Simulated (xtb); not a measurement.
xtb input:

```bash
xtb mol.xyz --gfn 1 --sp --chrg -1 --uhf 0
```
mol.xyz:
```
12

C     -2.03777160    -0.16937816     0.02863602
C     -0.80155869     0.24959402    -0.78959506
C      0.41194753    -0.59836031    -0.56218718
C      1.40738607    -0.23961307     0.32359163
O      1.50773531     0.79975492     1.04096261
H     -2.32798233    -1.19876945    -0.20612753
H     -2.90571636     0.47960169    -0.16174131
H     -1.80316366    -0.12924215     1.09445665
H     -0.54746423     1.27900230    -0.51459585
H     -1.08846548     0.26583824    -1.85317233
H      0.49335769    -1.55348122    -1.07510310
H      2.23753221    -0.99444365     0.38591000
```

Problem. What final total energy does it print?

Solution. -17.12790 Eh (GFN1-xTB).

It need not be the lowest isomer of its formula. Whether it binds its extra electron was not tested at this geometry.
